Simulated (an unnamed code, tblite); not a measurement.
Removing and adding an electron: Ag(pzH)Me (C₄H₇AgN₂). Total charge 0; singlet. Geometry: PBE-D4/def2-SVP. The unnamed code, gas phase; energy differences of separate SCF runs; the oxidised species was run as a doublet alone; the reduced species was run as a doublet alone.

```xyz
14

Ag    1.0447   -1.2475   -0.0404
N    -0.4239    0.3454    0.1107
C    -1.5394    0.4844    0.8471
C    -2.1623    1.7256    0.5820
C    -1.3480    2.3371   -0.3699
N    -0.3275    1.4741   -0.6159
H    -1.8393   -0.3166    1.5323
H    -3.0807    2.1250    1.0227
H    -1.4176    3.3035   -0.8806
H     0.4608    1.5832   -1.2568
C     2.4586   -2.7393   -0.2108
H     3.4643   -2.3668    0.0744
H     2.5097   -3.1203   -1.2517
H     2.2006   -3.5876    0.4569
```

In the def2 sets Ag takes a core potential; there is no spin–orbit coupling. The xTB rows come from tblite. Correlated methods freeze 6 core orbitals; core or outer-core shells of Ag are correlated, in sets that lack core-valence functions. The rows differ in basis, and correlated rows in double-zeta sets carry the largest basis error. HOMO above LUMO, or a gap near zero within one spin, warns that the state may not be the lowest or that an electron is smeared out.

Estimate orbital energies and vertical ionisation energies and electron affinities at: GFN1-xTB; GFN2-xTB; HF/def2-SVP; PBE-D4/def2-TZVP; PBE-D4/def2-TZVPD; B97M-V/def2-TZVP; B97M-V/def2-TZVPD; PBE0-D4/def2-TZVP; PBE0-D4/def2-TZVPD; MP2/def2-SVP; CCSD/def2-SVP; CCSD(T)/def2-SVP.


```json
{"level": "GFN1-xTB", "−HOMO (eV)": "8.65", "vertical IE (eV)": "12.20", "−LUMO (eV)": "7.71", "vertical EA (eV)": "4.48", "HOMO–LUMO gap (eV)": "0.94", "IE − EA (eV)": "7.73", "remarks": "–"}
{"level": "GFN2-xTB", "−HOMO (eV)": "8.38", "vertical IE (eV)": "11.80", "−LUMO (eV)": "6.88", "vertical EA (eV)": "3.55", "HOMO–LUMO gap (eV)": "1.49", "IE − EA (eV)": "8.24", "remarks": "–"}
{"level": "HF/def2-SVP", "−HOMO (eV)": "–", "vertical IE (eV)": "5.89", "−LUMO (eV)": "–", "vertical EA (eV)": "–", "HOMO–LUMO gap (eV)": "–", "IE − EA (eV)": "–", "remarks": "test for broken spin undecided (singlet)"}
{"level": "PBE-D4/def2-TZVP", "−HOMO (eV)": "4.56", "vertical IE (eV)": "7.59", "−LUMO (eV)": "1.70", "vertical EA (eV)": "–", "HOMO–LUMO gap (eV)": "2.86", "IE − EA (eV)": "–", "remarks": "gap within one spin near zero (+1 doublet)"}
{"level": "PBE-D4/def2-TZVPD", "−HOMO (eV)": "4.60", "vertical IE (eV)": "–", "−LUMO (eV)": "1.76", "vertical EA (eV)": "-0.46", "HOMO–LUMO gap (eV)": "2.84", "IE − EA (eV)": "–", "remarks": "HOMO above zero (-1 doublet), gap within one spin near zero (-1 doublet)"}
{"level": "B97M-V/def2-TZVP", "−HOMO (eV)": "4.59", "vertical IE (eV)": "7.50", "−LUMO (eV)": "1.51", "vertical EA (eV)": "–", "HOMO–LUMO gap (eV)": "3.08", "IE − EA (eV)": "–", "remarks": "–"}
{"level": "B97M-V/def2-TZVPD", "−HOMO (eV)": "4.63", "vertical IE (eV)": "–", "−LUMO (eV)": "1.57", "vertical EA (eV)": "-0.47", "HOMO–LUMO gap (eV)": "3.06", "IE − EA (eV)": "–", "remarks": "HOMO above zero (-1 doublet), gap within one spin near zero (-1 doublet)"}
{"level": "PBE0-D4/def2-TZVP", "−HOMO (eV)": "5.44", "vertical IE (eV)": "7.44", "−LUMO (eV)": "0.77", "vertical EA (eV)": "–", "HOMO–LUMO gap (eV)": "4.67", "IE − EA (eV)": "–", "remarks": "–"}
{"level": "PBE0-D4/def2-TZVPD", "−HOMO (eV)": "5.47", "vertical IE (eV)": "–", "−LUMO (eV)": "0.83", "vertical EA (eV)": "-0.59", "HOMO–LUMO gap (eV)": "4.64", "IE − EA (eV)": "–", "remarks": "HOMO above zero (-1 doublet)"}
{"level": "MP2/def2-SVP", "−HOMO (eV)": "–", "vertical IE (eV)": "7.43", "−LUMO (eV)": "–", "vertical EA (eV)": "–", "HOMO–LUMO gap (eV)": "–", "IE − EA (eV)": "–", "remarks": "test for broken spin undecided (singlet)"}
{"level": "CCSD/def2-SVP", "−HOMO (eV)": "–", "vertical IE (eV)": "7.11", "−LUMO (eV)": "–", "vertical EA (eV)": "–", "HOMO–LUMO gap (eV)": "–", "IE − EA (eV)": "–", "remarks": "test for broken spin undecided (singlet)"}
{"level": "CCSD(T)/def2-SVP", "−HOMO (eV)": "–", "vertical IE (eV)": "7.20", "−LUMO (eV)": "–", "vertical EA (eV)": "–", "HOMO–LUMO gap (eV)": "–", "IE − EA (eV)": "–", "remarks": "test for broken spin undecided (singlet)"}
```

   A HOMO above zero means that the electron is unbound at that level or that self-interaction error raises the level; the energy of removing that electron tells which. Raw xTB energy differences between charge states are shifted by several eV; the methods need an empirical correction for them. A negative affinity means that the extra electron isn't bound; its size then hangs on the basis.

Time and hardware: timed runs behind this (inputs of 14 atoms), on Intel Xeon at 2.7 GHz. Of these: PBE0-D4/def2-TZVP single point in the unnamed code (2 runs), 6 to 11 s each on 4 threads; B97M-V/def2-TZVP single point in the unnamed code (2 runs), 13 to 21 s each on 4 threads; PBE-D4/def2-TZVPD single point in the unnamed code (2 runs), 4.9 to 47 s each on 4 threads; PBE0-D4/def2-TZVPD single point in the unnamed code (2 runs), 7 s to 2.9 min each on 4 threads; CCSD(T)/def2-SVP single point in the unnamed code (2 runs), 69 s to 5.1 min each on 4 threads. The hosts were shared, so the times are rough. The unnamed code was a development build.
